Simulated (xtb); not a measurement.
xtb input:

```bash
xtb mol.xyz --gfn 2 --sp --chrg 1 --uhf 0
```
mol.xyz:
```
4

Te    -0.06610648     0.11224322     0.29641934
F     -1.18677056    -1.05984151    -0.54447816
F      0.10753390     1.24286059    -1.12777608
F      1.46118522    -0.83153545    -0.04039083
```

Problem. Predict the final energy.

Solution. -16.74572 Eh (GFN2-xTB).
